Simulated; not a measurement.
Values are calculated unless marked as measured or tabulated.
All-electron atom: Ga7+ in [Ne] 3s2 3p4 3d8 (not the ground configuration).

Level of theory: scalar-relativistic Kohn-Sham, BLYP, spin-polarised, spherical densities, point nucleus; open shells are filled with parallel spins first (a radial shooting solver on a logarithmic mesh with Libxc functionals).

Energy parts (eV):
| part | energy |
|---|---|
| total | -52280.515 |
| kinetic | 53185.089 |
| electron-nucleus | -122375.231 |
| Hartree | 18841.531 |
| exchange-correlation | -1931.905 |

Orbitals (lengths in bohr, moments of r in powers of bohr):
orbital,occ.,eigenvalue (eV),<r^4>
1s up,1,-10397.52,0.00002597
1s down,1,-10396.09,0.00002596
2s up,1,-1421.049,0.005418
2s down,1,-1418.223,0.005386
2p up,3,-1258.728,0.003981
2p down,3,-1255.819,0.003956
3s up,1,-295.0861,0.3144
3s down,1,-287.9757,0.3232
3p up,3,-244.8463,0.3688
3p down,1,-237.8665,0.3834
3d up,5,-162.1809,0.5077
3d down,3,-155.6643,0.5498

The highest occupied level is 3d down at -155.66 eV. The density falls to 0.001 e/bohr^3 at r = 2.01 bohr.

Time and hardware: the calculation behind this took 0.14 s (wall time) on one thread (processor not recorded).
